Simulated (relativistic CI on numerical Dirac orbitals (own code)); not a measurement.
Radial parameters of Md I

Computed by Dirac-Coulomb-Breit CI, separate exchange-only KLI orbitals for each configuration, model QED, valence Slater integrals scaled by 0.85, P86 correlation energy added to each configuration (own radial code, finite nucleus).

Slater integrals F^k, G^k are unscaled and averaged over j, outside the closed core [Rn]; ζ comes from projecting the Hamiltonian with its Breit term on Σ l·s of the shell.

- 5f13 7s2: ζ(5f) = 4615.4 cm⁻¹; <r>(5f) = 1.094, <r^2>(5f) = 1.504 (bohr units).
- 5f13 7s 7p: ζ(5f) = 4602.1, G^3(5f,7s) = 3102.1, F^2(5f,7p) = 4421.6, G^2(5f,7p) = 1011.8, G^4(5f,7p) = 875.09, G^1(7s,7p) = 18973, ζ(7p) = 2787.4 cm⁻¹; <r>(5f) = 1.09, <r^2>(5f) = 1.483, <r>(7s) = 3.807, <r^2>(7s) = 16.6, <r>(7p) = 6.088, <r^2>(7p) = 42.81 (bohr units).
- 5f13 7p2: ζ(5f) = 4587.2, F^2(7p,7p) = 18300, F^2(5f,7p) = 5026.5, G^2(5f,7p) = 1163.1, G^4(5f,7p) = 1012.9, ζ(7p) = 3260.6 cm⁻¹; <r>(5f) = 1.085, <r^2>(5f) = 1.461, <r>(7p) = 5.728, <r^2>(7p) = 37.69 (bohr units).

In this model ζ of a weakly bound d, f or g electron outside closed shells comes out too small, for d by up to a factor of two or three and at times with the wrong sign; that of an outer p electron is too small as well.

For a near-neutral ion this model can misplace configurations by up to about 10,000 cm⁻¹ (more where the count of f electrons changes) and terms by 10 to 25 % of their spread. Rates follow the energies as ν³ (E1, M1) or ν⁵ (E2), so they and the lifetimes can be off by large factors. The fine structure of a lone outer electron comes out too small, for d and f at times inverted, and misplaced configurations move strength between like terms.

Averages of the first 10 configurations, taken without configuration mixing, which lowers the lowest level and can move excited configurations by several eV; other configurations of the list can lie among them:

```json
{"Configuration": "5f13 7s2", "Parity": "odd", "States": "14", "Average energy above the lowest level (eV)": "1.2"}
{"Configuration": "5f13 7s 7p", "Parity": "even", "States": "168", "Average energy above the lowest level (eV)": "3.7"}
{"Configuration": "5f13 7p2", "Parity": "odd", "States": "210", "Average energy above the lowest level (eV)": "7.3"}
{"Configuration": "5f13 7s 7d", "Parity": "odd", "States": "280", "Average energy above the lowest level (eV)": "5.9"}
{"Configuration": "5f13 6d2", "Parity": "odd", "States": "630", "Average energy above the lowest level (eV)": "7.9"}
{"Configuration": "5f14 7s", "Parity": "even", "States": "2", "Average energy above the lowest level (eV)": "4.2"}
{"Configuration": "5f13 7s 6d", "Parity": "odd", "States": "280", "Average energy above the lowest level (eV)": "4.4"}
{"Configuration": "5f14 7p", "Parity": "odd", "States": "6", "Average energy above the lowest level (eV)": "6.2"}
{"Configuration": "5f13 7s 8s", "Parity": "odd", "States": "56", "Average energy above the lowest level (eV)": "5.0"}
{"Configuration": "5f13 7s 8p", "Parity": "even", "States": "168", "Average energy above the lowest level (eV)": "5.7"}
```

Run time: the run behind this took 3.5 s of wall time on one thread (processor not recorded).
